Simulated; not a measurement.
Species: the fermium ion Fm3+. Configuration: [Hg] 5f(5/2: 6, 7/2: 6) 6p(1/2: 2, 3/2: 3) (not the ground configuration).

Method: Dirac Kohn-Sham, BLYP, spin-unpolarised, spherical densities, finite nucleus; Fermi nuclear charge, rms radius 5.89 fm (estimated from 0.836 A^(1/3) + 0.57 fm); computed with a radial shooting solver on a logarithmic mesh with Libxc functionals.

Energy parts (Ry):
part                        energy
total                  -69760.7920
kinetic                 89784.2888
electron-nucleus      -183943.0652
Hartree                 25521.1528
exchange-correlation    -1123.1684

Orbitals (lengths in bohr, moments of r in powers of bohr; r(max) is where P^2 peaks):
| orbital | occ. | eigenvalue (Ry) | r(max) | <r^2> | small-component weight |
|---|---|---|---|---|---|
| 1s1/2 | 2 | -10449.70 | 0.006922 | 0.0002052 | 1.55e-01 |
| 2s1/2 | 2 | -2017.947 | 0.04254 | 0.002977 | 3.72e-02 |
| 2p1/2 | 2 | -1954.832 | 0.02951 | 0.002004 | 3.75e-02 |
| 2p3/2 | 4 | -1525.043 | 0.03955 | 0.003159 | 3.05e-02 |
| 3s1/2 | 2 | -523.9227 | 0.1207 | 0.01934 | 1.29e-02 |
| 3p1/2 | 2 | -494.3272 | 0.1110 | 0.01718 | 1.29e-02 |
| 3p3/2 | 4 | -393.1580 | 0.1307 | 0.02321 | 1.09e-02 |
| 3d3/2 | 4 | -346.4534 | 0.09982 | 0.01722 | 1.07e-02 |
| 3d5/2 | 6 | -327.0114 | 0.1049 | 0.01880 | 1.03e-02 |
| 4s1/2 | 2 | -141.0427 | 0.2676 | 0.08819 | 4.85e-03 |
| 4p1/2 | 2 | -127.2107 | 0.2626 | 0.08689 | 4.75e-03 |
| 4p3/2 | 4 | -99.74855 | 0.2999 | 0.1126 | 3.95e-03 |
| 4d3/2 | 4 | -77.87167 | 0.2864 | 0.1096 | 3.74e-03 |
| 4d5/2 | 6 | -72.99601 | 0.2967 | 0.1174 | 3.55e-03 |
| 4f5/2 | 6 | -44.16119 | 0.2475 | 0.1062 | 3.21e-03 |
| 4f7/2 | 8 | -42.80713 | 0.2519 | 0.1098 | 3.13e-03 |
| 5s1/2 | 2 | -33.86100 | 0.5443 | 0.3604 | 1.68e-03 |
| 5p1/2 | 2 | -28.13188 | 0.5550 | 0.3837 | 1.58e-03 |
| 5p3/2 | 4 | -21.01766 | 0.6292 | 0.4982 | 1.28e-03 |
| 5d3/2 | 4 | -12.62607 | 0.6660 | 0.6030 | 1.06e-03 |
| 5d5/2 | 6 | -11.57564 | 0.6893 | 0.6504 | 9.90e-04 |
| 5f5/2 | 6 | -2.44488 | 0.8180 | 1.397 | 5.31e-04 |
| 5f7/2 | 6 | -2.29740 | 0.8357 | 1.497 | 5.03e-04 |
| 6s1/2 | 2 | -6.39261 | 1.142 | 1.745 | 4.07e-04 |
| 6p1/2 | 2 | -4.67716 | 1.235 | 2.154 | 3.28e-04 |
| 6p3/2 | 3 | -3.55641 | 1.448 | 3.022 | 2.31e-04 |

The highest occupied level is 5f7/2 at -31.258 eV. The density falls to 0.001 e/bohr^3 at r = 3.36 bohr.

Run time: the run behind this took 0.26 s of wall time on one thread (processor not recorded).
